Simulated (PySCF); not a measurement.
Polarisability and C₆ of Sg⁹¹⁺ (seaborgium, charge +91)

[Ne] 3s2 3p3, high-spin 4S determinant. Computed with PySCF 2.14 in an uncontracted even-tempered set (16 s from 38 bohr⁻², ratio 2.5; 13 p from 49 bohr⁻², ratio 2.5; 4 d from 180 bohr⁻², ratio 2.7; 4 f from 280 bohr⁻², ratio 2.7), with scalar relativity by spin-free X2C-1e. Coupled (time-dependent) response in atomic units; α is the mean over directions.

| method | mean α (bohr³) | C₆ (like pair) | S(−4) |
| --- | --- | --- | --- |
| UHF | 0.0002404 | 3.844e-06 | 3.980e-08 |
| PBE0 | 0.0002395 | 3.825e-06 | 3.946e-08 |

S(−4) is the Cauchy moment in α(ω) = α(0) + S(−4) ω² + …

α(iu) at PBE0:

```
u (hartree)  α(iu) (bohr³)
          0      0.0002395
       9.00      0.0002363
       18.0      0.0002274
       36.0      0.0001981
       54.0      0.0001643
       72.0      0.0001342
       90.0      0.0001101
        135      7.193e-05
        180      5.199e-05
        270      3.327e-05
        450      1.966e-05
```

A single London oscillator, α(iu) = α/(1 + u²/ω²), gives C₆ = (3/4) ω α². Matching the computed C₆ needs ω = 4 × 3.825e-06 / (3 × 0.0002395²) = 88.9 hartree.

For an ion, C₆ is the dispersion term alone; charge-induced terms of lower order in 1/R come first.

Spin-orbit coupling, which splits the p, d and f shells strongly at this Z, is absent. Spin-orbit coupling is strong in this species (close to jj coupling), so the high-spin LS determinant is a model state, not a physical level.
